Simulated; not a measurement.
Species: Mg VIII. Configuration: [He] 2s2 2p1. Calculated with a radial shooting solver on a logarithmic mesh with Libxc functionals: scalar-relativistic Kohn-Sham, LDA (Slater exchange, Perdew-Wang correlation), spin-polarised, spherical densities, finite nucleus; open shells are filled with parallel spins first; Fermi nuclear charge, rms radius 3.057 fm.

Normalised radial functions P(r) = r R(r), r in bohr:

```
   r/bohr * 1s down, o 2s down (the largest magnitude, 2.49, reaches the edge; | marks zero, & curves that meet)
  0.00914                             | o    *
  0.01134                             |  o     *
  0.01419                             |  o      *
  0.01775                             |   o        *
  0.02221                             |   o          *
  0.02779                             |    o           *
  0.03477                             |     o             *
  0.04349                             |      o               *
  0.05441                             |      o                 *
  0.06753                             |      o                  *
  0.08449                             |      o                   *
   0.1057                             |     o                   *
   0.1322                             |   o                   *
   0.1654                             |o                   *
    0.207                          o  |               *
    0.259                      o      |          *
    0.324                  o          |      *
   0.4021               o             |  *
    0.503              o              |*
   0.6293               o             *
   0.7873                  o          *
    0.985                      o      *
    1.232                          o  *
    1.542                            o*
    1.929                             &
    2.394                             &
    2.995                             &
    3.747                             &
    4.687                             &
```

1s down: eigenvalue -1504.5 eV, 0 radial nodes, <r> = 0.130 bohr, 90 % of the charge inside 0.233 bohr. 2s down: eigenvalue -265.97 eV, 1 radial node at r = 0.177 bohr, <r> = 0.593 bohr, 90 % of the charge inside 0.913 bohr.

The calculation behind this took 0.1 s (wall time) on one thread (processor not recorded).
